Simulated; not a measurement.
All-electron atom: the copper ion Cu+ in [Ne] 3s2 3p5 3d10 4s1 (not the ground configuration). Method: scalar-relativistic Kohn-Sham, r2SCAN, spin-polarised, spherical densities, finite nucleus; open shells are filled with parallel spins first; meta-GGA in the generalised Kohn-Sham scheme; Fermi nuclear charge, rms radius 3.8823 fm; computed with a radial shooting solver on a logarithmic mesh with Libxc functionals.

Unscreened Slater integrals over Kohn-Sham orbitals (cm^-1). They are taken over the spin-up orbitals.

integral,value
"F0(4s,4s)",81220
"F0(4s,3d)",102790
"G2(4s,3d)",11677
"F0(4s,3p)",104910
"G1(4s,3p)",5658.1
"F0(4s,3s)",105260
"G0(4s,3s)",4061.1
"F0(3d,3d)",223120
"F2(3d,3d)",101640
"F4(3d,3d)",62947
"F0(3d,3p)",242690
"F2(3d,3p)",113550
"G1(3d,3p)",140290
"G3(3d,3p)",84905
"F0(3d,3s)",247590
"G2(3d,3s)",106230
"F0(3p,3p)",267580
"F2(3p,3p)",133720
"F0(3p,3s)",273340
"G1(3p,3s)",180960
"F0(3s,3s)",279620

Derived for the open shells (J is the average intra-shell exchange parameter used in DFT+U). 3p: J = F2/5 = 26740 cm^-1.

Timing: the run behind this took 0.23 s of wall time on one thread of Arm Neoverse N1. The host was shared with other jobs, which can slow a run.
